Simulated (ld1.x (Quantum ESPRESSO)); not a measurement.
# Before and after: PAW potential for Np

```
Element                 : neptunium (Np)
Generator               : ld1.x (Quantum ESPRESSO) 7.5
Type                    : PAW
Functional              : PBE
Relativity              : scalar-relativistic
Frozen core             : [Xe] 4f14 5d10
Valence charge          : 15
Reference configuration : 5f5 6s2 6p6 6d0 7s2 7p0
Partial waves           : 6s (bound): rcut 1.85, rcutus 1.95 bohr; 7s (bound): rcut 1.85, rcutus 1.95 bohr; 6p (bound): rcut 2.65, rcutus 2.90 bohr; 7p (bound, empty): rcut 2.65, rcutus 2.90 bohr; 6d (bound, empty): rcut 3.15, rcutus 3.70 bohr; 6d channel at 4.15 Ry: rcut 3.15, rcutus 3.70 bohr; 5f (bound): rcut 1.40, rcutus 1.75 bohr; 5f channel at 0.85 Ry: rcut 1.40, rcutus 1.75 bohr
Local potential         : all-electron potential smoothed inside 3.05 bohr (lloc = -2)
Core correction         : a·sin(br)/r model core, default radius (ld1.x builds one for every PAW set, though the input has nlcc=.false.)
Augmentation charge     : BESSEL, radius 1.50 bohr
```

Change: reference 5f4 6s2 6p6 6d1 7s2 7p0.

Cutoffs: the cutoffs (Ry, on a coarse ladder) from which the occupation-weighted sum of valence levels, in a spherical-Bessel basis at the reference potential, stays within 10 and 1 mRy of its value at 400 Ry; they do not see the model core or the augmentation charge, which bear on the density cutoff. Errors are all-electron minus pseudo energies relative to the spin-unpolarised reference configuration.

Task: What does the change do?

Result: The potential gets neither clearly harder nor softer (45 Ry and 70 Ry → 45 Ry and 70 Ry); neither file shows a bound ghost.

| quantity | base | changed |
| --- | --- | --- |
| cutoff, loose | 45 Ry | 45 Ry |
| cutoff, tight | 70 Ry | 70 Ry |
| bound ghosts | none | none |
| largest error over its own tests, meV | +195 | -51 |
| s: phases at 4.00 bohr within 0.05 rad from the reference energy up to (Ry; the scan ends near 5) | n/a | n/a |
| p: phases at 4.00 bohr within 0.05 rad from the reference energy up to (Ry; the scan ends near 5) | 2.8 | 2.7 |
| d: phases at 4.00 bohr within 0.05 rad from the reference energy up to (Ry; the scan ends near 5) | 0.9 | 0.7 |
| f: phases at 4.00 bohr within 0.05 rad from the reference energy up to (Ry; the scan ends near 5) | 3.3 | 3.2 |
| lowest overlap eigenvalue by channel | s 0.33, p 0.08, d 0.89, f 1.00 | s 0.33, p 0.08, d 0.90, f 1.00 |

Of two timed runs behind this, the shorter took 4.1 s of wall time and the longer 5.7 s, on one thread (processor not recorded).
